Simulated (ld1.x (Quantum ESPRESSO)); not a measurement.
# PBE TM dataset for Ra (Z = 88), scalar-relativistic all-electron reference.

ld1.x (Quantum ESPRESSO) 7.5 input, shortened:

```
&input
   title='Ra', zed=88., rel=1, dft='PBE', iswitch=3,
   config='[Rn] 6d0.5 7s1.5 7p0'
 /
 &inputp
   pseudotype=2, tm=.true., lloc=0,
   nlcc=.true.
 /
3
7P  2  1   0.00   0.00  3.40  3.40  0.0
6D  3  2   0.50   0.00  4.20  4.20  0.0
7S  1  0   1.50   0.00  3.60  3.60  0.0
 &test
   configts(1)='6d0.5 7s1.5 7p0'
 /
```

All-electron outer shells of the reference configuration (PBE, scalar-relativistic, ld1.x):

| shell | level (eV) | outermost node (bohr) | outermost maximum (bohr) |
| --- | --- | --- | --- |
| 6s | -34.70 | 0.86 | 1.53 |
| 6p | -16.35 | 0.98 | 1.84 |
| 7s | -3.19 | 2.00 | 4.10 |
| 6d | -1.20 | 1.22 | 3.07 |
| 7p | -0.98 | 2.57 | 5.89 |

Question: Estimate the cutoffs (Ry, on a coarse ladder) from which the occupation-weighted sum of valence levels, in a spherical-Bessel basis at the reference potential, stays within 10 and 1 mRy of its value at 400 Ry.

Answer: 6 Ry and 8 Ry. The cutoffs count occupied waves only; the empty 7p level needs 21 Ry at the loose tolerance.

Question: Does the potential have ghost states?

Answer: Ghost state, extra bound levels that the all-electron valence spectrum of the same l lacks: p at -21.2 eV. A true bound ghost makes a file unfit for plane-wave use.

Question: Tests: 6d0 7s2 7p0; 6d0 7s1 7p0; 6d0 7s1.5 7p0; 6d0 7s0 7p1; 6d0 7s0 7p2; 6d1 7s1 7p0; 6d1 7s0 7p0. Which has the largest error in its energy relative to the reference configuration, and how large is it?

Answer: 6d0 7s0 7p1, with -39 meV (all-electron minus pseudo) on +7.52 eV.

The run behind this took 1.6 s (wall time) on one thread (processor not recorded).
